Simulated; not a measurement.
The mendelevium ion Md59+, 42 electrons, occupied as [Kr] 4d5 4f1 (not the ground configuration). All-electron calculation, scalar-relativistic Kohn-Sham, XLYP, spin-polarised, spherical densities, point nucleus; open shells are filled with parallel spins first (spin-orbit coupling, left out, can overturn this in heavy ions). Program: a radial shooting solver on a logarithmic mesh with Libxc functionals. Some entries of the table are withheld. Estimate them.

orbital,occ.,eigenvalue (hartree),<1/r> (bohr^-1)
1s up,1,-5513.826,148.2
1s down,1,-5513.821,148.2
2s up,1,-1168.100,34.93
2s down,1,-1167.793,34.94
2p up,3,-956.1754,27.28
2p down,3,-955.8989,27.29
3s up,1,-390.1288,12.84
3s down,1,-389.8857,12.84
3p up,3,-332.1203,10.74
3p down,3,-331.8523,10.75
3d up,5,-290.6727,9.841
3d down,5,-290.3341,9.843
4s up,1,-179.0857,6.068
4s down,1,-178.2134,6.066
4p up,3,-158.1943,5.290
4p down,3,-157.3469,5.282
4d up,5,(1),4.883
4d down,0,(2),4.878
4f up,1,-127.8760,(3)
4f down,0,-127.1320,(4)
5s up,0,-101.8997,3.439
5s down,0,-101.5614,3.418
5p up,0,-92.56923,3.080
5p down,0,-92.31618,3.059

Answer. 
(1) 4d up eigenvalue (hartree): -141.7510
(2) 4d down eigenvalue (hartree): -140.8997
(3) 4f up <1/r> (bohr^-1): 4.591
(4) 4f down <1/r> (bohr^-1): 4.598

Time and hardware: the run behind this took 0.23 s of wall time on one thread (processor not recorded).
